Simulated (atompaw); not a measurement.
# phosphorus: PAW (atompaw) pseudisation with PBEsol, scalar-relativistic reference atom.

The input file (atompaw 4.2.0.5):

```
P 15
GGA-PBESOL scalarrelativistic loggrid 1500 logderivrange -3 5 201
3 3 0 0 0 0
3 0 1
3 1 4
0 0 0
c
c
v
c
v
2
1.85 1.80 1.20 0.95
y
0.85
n
y
0.1
n
y
0.2
y
2.95
n
custom polynom vanderbiltortho gaussian
bessel
1.85
1.45
1.85
1.85
1.85
1.55
PWSCFOUT
UPFDX 0.0125d0 UPFXMIN -7.d0 UPFZMESH 15.d0
END
```

Command:

```bash
atompaw < P.input > P.log
```

The program printed (summary file):

```
Completed calculations for P (AE)

 Exchange-correlation type: GGA, Perdew-Burke-Ernzerhof modified (PBEsol)

 Radial integration grid is logarithmic
 r0 =   5.3031253E-04 h =   7.9546880E-03   n =      1500 rmax =   8.0000000E+01

 Scalar relativistic calculation

 AEatom converged in  29 iterations
   nz     =  15.00
   delta  =       3.174699545838E-15

 All Electron Orbital energies:
  n  l      occupancy      energy
  1  0      2.0000000E+00 -1.5301252E+02
  2  0      2.0000000E+00 -1.2869683E+01
  3  0      1.0000000E+00 -1.0747843E+00
  2  1      6.0000000E+00 -9.2497550E+00
  3  1      4.0000000E+00 -4.4425597E-01

 Total energy
   Total                    :     -682.00143035051224

 ---
 Completed calculations for P (SC)

 Exchange-correlation type: GGA, Perdew-Burke-Ernzerhof modified (PBEsol)

 Radial integration grid is logarithmic
 r0 =   5.3031253E-04 h =   7.9546880E-03   n =      1500 rmax =   8.0000000E+01

 Scalar relativistic calculation

 SCatom converged in   4 iterations
   nz     =  15.00
   delta  =       5.420631314086E-17

 Valence Electron Orbital energies:
  n  l      occupancy      energy
   3  0      1.0000000E+00 -1.0747843E+00
   3  1      4.0000000E+00 -4.4425597E-01

 Total energy
   Total                    :     -682.00143035725250
   Valence                  :      -53.30699301448571

 PAW parameters:
       lmax =            2
         rc =    1.8574050333834640
        irc =         1027
   rc_shape =    1.8135920031393558
    rc_vloc =    1.2086137106351933
    rc_core =   0.95190989381670266
   Vloc: truncated form - Vps(r)=A.sin(qr)/r for r<rc
   Projector type: polynomial pseudization + Vanderbilt ortho.
   Gaussian compensation charge shape with gausstol =   1.0000E-04

 Number of basis functions     6
 No.   n  nodes  l      Energy         Cp coeff         Occ
  1    3    2    0   -0.1074784E+01 -0.1238554E+02  0.1000000E+01
  2  999    3    0    0.8500000E+00 -0.1119428E+01  0.0000000E+00
  3    3    1    1   -0.4442560E+00  0.3144940E+04  0.4000000E+01
  4  999    2    1    0.1000000E+00  0.9488774E+03  0.0000000E+00
  5  999    0    2    0.2000000E+00 -0.2132797E+02  0.0000000E+00
  6  999    1    2    0.2950000E+01 -0.4505715E+00  0.0000000E+00

 Eigenvalues of overlap operator (in the basis of projectors):
    1        3.20594751E-02
    2        1.86383779E-01
    3        1.03829435E+00
    4        3.85528478E+01
    5        3.16921802E+02
    6        4.90792429E+03

 Orbital leakage outside PAW augmentation regions
   orb  is_core?  %out_of_sphere
   1 0    T           0.00
   2 0    T           0.01
   3 0    F          45.55
   2 1    T           0.03
   3 1    F          63.51

 Summary of PAW energies
   Total valence energy     :    -53.30707857243077
   Smooth energy            :     15.20819271346837
   One center               :    -68.51527128589915
   Smooth kinetic           :      5.17215839533827
   Vloc energy              :      0.65635598284429
   Smooth exch-corr         :     -7.75452044027911
   One-center xc            :    -36.91739270705000
```

The run took about 0.87 s on one core of a shared server CPU.
